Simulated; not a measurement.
La II, 56 electrons, occupied as [Kr] 4d10 5s2 5p5 5d2 6s1 (not the ground configuration).

All-electron calculation, Dirac Kohn-Sham, PW91, spin-unpolarised, spherical densities, finite nucleus; open shells fill j = l - 1/2 first; Fermi nuclear charge, rms radius 4.855 fm. Program: a radial shooting solver on a logarithmic mesh with Libxc functionals.

Energy parts (eV):
| part | energy |
|---|---|
| total | -231223.71 |
| kinetic | 247427.29 |
| electron-nucleus | -562047.32 |
| Hartree | 88967.01 |
| exchange-correlation | -5570.68 |

Orbitals (lengths in bohr, moments of r in powers of bohr):
orbital	occ.	eigenvalue (eV)	<r>
1s1/2	2	-38728.54	0.02507
2s1/2	2	-6170.116	0.1070
2p1/2	2	-5820.267	0.08990
2p3/2	4	-5406.983	0.09600
3s1/2	2	-1326.424	0.2849
3p1/2	2	-1178.804	0.2747
3p3/2	4	-1098.264	0.2867
3d3/2	4	-839.4308	0.2577
3d5/2	6	-822.1996	0.2615
4s1/2	2	-274.5730	0.6540
4p1/2	2	-220.2366	0.6744
4p3/2	4	-203.0763	0.7013
4d3/2	4	-113.9344	0.7613
4d5/2	6	-110.9524	0.7708
5s1/2	2	-46.5222	1.545
5p1/2	2	-31.5653	1.727
5p3/2	3	-28.9611	1.803
5d3/2	2	-9.5818	2.628
5d5/2	0	-9.3439	2.670
6s1/2	1	-8.7756	3.942
6p1/2	0	-5.8565	4.803
6p3/2	0	-5.5571	4.994

The highest occupied level is 6s1/2 at -8.776 eV. The configuration is held as typed, so some empty levels lie below it. The electron density at the nucleus is 3.517e+05 e/bohr^3.

Run time: the calculation behind this took 0.21 s of wall time on one thread (processor not recorded).
